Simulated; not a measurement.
Results at the PBE0-D4/def2-TZVP geometry: size of the dipole moment (PBE/def2-TZVPP) 2.21 D; HOMO energy (B3LYP/def2-TZVPP) -8.54 eV; HOMO energy (PBE/def2-TZVPP) -7.47 eV.

Each molecule was computed in one conformer, which needn't be the lowest.

Question: Which molecule gave them?
A. `CC(=O)O[Si](F)(Cl)Cl`
B. `C#C[SiH3]`
C. `O[Si](F)(Br)O[SiH3]`
D. `F[Si](F)(F)[GeH3]`

Answer: C. The others give `C#C[SiH3]`: 0.38, -8.08, -7.11; `CC(=O)O[Si](F)(Cl)Cl`: 2.70, -8.41, -6.96; `F[Si](F)(F)[GeH3]`: 1.87, -9.06, -7.97.

B3LYP here is the variant with VWN-RPA as its local correlation; programs differ in this.

Wall-clock times of runs on species here: PBE0-D4/def2-TZVP vibrational analysis (3 runs), 29 s to 2.8 min each. They ran on 2 to 4 threads of Arm Neoverse V1 (where recorded), plus one NVIDIA H100 GPU for one of the runs. Some shared hosts and GPUs; development build.
